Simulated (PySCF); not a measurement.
A GIAO shielding run with PySCF (density fitting, non-relativistic, gas phase) on `C=CS[Si@@H](S)N(C)C`, C4H11NS2Si:

```
$ OMP_NUM_THREADS=1 python probes_run.py task.json out

{"job": {"kind": "nmr", "xc": "PBE0", "basis": "pcSseg-1"}, "charge": 0, "multiplicity": 1}
C      3.422498     0.373159    -0.392623
C      2.942836    -0.840227    -0.596733
S      1.312299    -1.430505    -0.327404
Si     0.128884     0.288615     0.218568
S      0.242828     1.882970    -1.227000
N     -1.475934    -0.290586     0.237277
C     -1.827050    -1.591822     0.757416
C     -2.588471     0.629967     0.254670
H      2.826360     1.188955    -0.024330
H      4.456000     0.588775    -0.603040
H      3.562759    -1.644209    -0.964041
H      0.665706     0.857387     1.455788
H      0.730807     1.162353    -2.224141
H     -2.660324    -2.000658     0.182092
H     -0.978295    -2.264173     0.672554
H     -2.126989    -1.531740     1.808725
H     -2.295857     1.569797    -0.205070
H     -2.924517     0.829849     1.277037
H     -3.423343     0.206481    -0.307207
```

Hardware: 1 thread of an Arm Neoverse N1, shared host. The job also computes population analyses, field gradients.

Problem. How large is the calculation?

Solution. 88 electrons, 212 basis functions and 1165 auxiliary functions.

Problem. How long does it take, and how much memory does it need?

Solution. 79 s of wall time, with 14 SCF cycles and 5 response iterations; peak memory 0.93 GiB. Times on a shared host scatter by some tens of per cent.
